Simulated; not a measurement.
Sg3+, 103 electrons, occupied as [Hg] 5f14 6p5 6d3 6f1 (not the ground configuration).

Calculated with a radial shooting solver on a logarithmic mesh with Libxc functionals: Dirac Kohn-Sham, BLYP, spin-unpolarised, spherical densities, finite nucleus; open shells are shared between the two j in proportion to 2j + 1; Fermi nuclear charge, rms radius 5.97 fm (estimated from 0.836 A^(1/3) + 0.57 fm).

Energy parts (eV):
| part | energy |
|---|---|
| total | -1108673.10 |
| kinetic | 1495414.65 |
| electron-nucleus | -2986122.99 |
| Hartree | 399155.61 |
| exchange-correlation | -17120.36 |

Orbitals (lengths in bohr, moments of r in powers of bohr; <r^-3> diverges for s and p1/2):
| orbital | occ. | eigenvalue (eV) | <r> | <r^2> | <r^-3> | small-component weight |
|---|---|---|---|---|---|---|
| 1s1/2 | 2 | -165165.5 | 0.01088 | 0.0001705 | - | 1.79e-01 |
| 2s1/2 | 2 | -32711.01 | 0.04470 | 0.002446 | - | 4.35e-02 |
| 2p1/2 | 2 | -31781.62 | 0.03522 | 0.001613 | - | 4.40e-02 |
| 2p3/2 | 4 | -23809.05 | 0.04757 | 0.002763 | 59910 | 3.45e-02 |
| 3s1/2 | 2 | -8645.130 | 0.1176 | 0.01601 | - | 1.52e-02 |
| 3p1/2 | 2 | -8200.114 | 0.1092 | 0.01410 | - | 1.53e-02 |
| 3p3/2 | 4 | -6297.055 | 0.1313 | 0.02008 | 15850 | 1.25e-02 |
| 3d3/2 | 4 | -5598.826 | 0.1122 | 0.01479 | 2860 | 1.24e-02 |
| 3d5/2 | 6 | -5251.877 | 0.1184 | 0.01633 | 1995 | 1.17e-02 |
| 4s1/2 | 2 | -2409.832 | 0.2528 | 0.07238 | - | 5.83e-03 |
| 4p1/2 | 2 | -2196.847 | 0.2488 | 0.07072 | - | 5.74e-03 |
| 4p3/2 | 4 | -1666.974 | 0.2898 | 0.09544 | 4517 | 4.66e-03 |
| 4d3/2 | 4 | -1333.296 | 0.2820 | 0.09163 | 788.6 | 4.44e-03 |
| 4d5/2 | 6 | -1242.982 | 0.2933 | 0.09889 | 531.9 | 4.20e-03 |
| 4f5/2 | 6 | -803.6097 | 0.2738 | 0.08677 | 141.7 | 3.85e-03 |
| 4f7/2 | 8 | -777.6952 | 0.2791 | 0.09002 | 129.7 | 3.76e-03 |
| 5s1/2 | 2 | -611.1911 | 0.5066 | 0.2872 | - | 2.12e-03 |
| 5p1/2 | 2 | -519.4085 | 0.5179 | 0.3016 | - | 2.01e-03 |
| 5p3/2 | 4 | -374.8195 | 0.6017 | 0.4066 | 1224 | 1.58e-03 |
| 5d3/2 | 4 | -240.8254 | 0.6466 | 0.4745 | 188.0 | 1.35e-03 |
| 5d5/2 | 6 | -219.8087 | 0.6736 | 0.5149 | 124.0 | 1.26e-03 |
| 6s1/2 | 2 | -125.3844 | 1.077 | 1.293 | - | 5.63e-04 |
| 6p1/2 | 1.66667 | -95.2928 | 1.168 | 1.528 | - | 4.76e-04 |
| 6p3/2 | 3.33333 | -69.1098 | 1.403 | 2.202 | 208.4 | 3.31e-04 |
| 5f5/2 | 6 | -67.1807 | 0.8445 | 0.8413 | 21.41 | 8.10e-04 |
| 5f7/2 | 8 | -63.4290 | 0.8667 | 0.8872 | 19.12 | 7.74e-04 |
| 6d3/2 | 1.2 | -35.4609 | 1.836 | 3.824 | 19.79 | 1.86e-04 |
| 6d5/2 | 1.8 | -33.3017 | 1.929 | 4.219 | 12.63 | 1.68e-04 |
| 6f5/2 | 0.428571 | -12.2463 | 3.904 | 17.27 | 0.5630 | 3.69e-05 |
| 6f7/2 | 0.571429 | -12.1488 | 3.952 | 17.68 | 0.5301 | 3.65e-05 |

The highest occupied level is 6f7/2 at -12.149 eV. The density falls to 0.001 e/bohr^3 at r = 4.46 bohr. Summed over all electrons, <r^2> = 65.28 bohr^2, which gives a Langevin (diamagnetic) susceptibility term of -51.7 x 10^-6 cm^3/mol.

Cost: the calculation behind this took 0.17 s of wall time on one thread (processor not recorded).
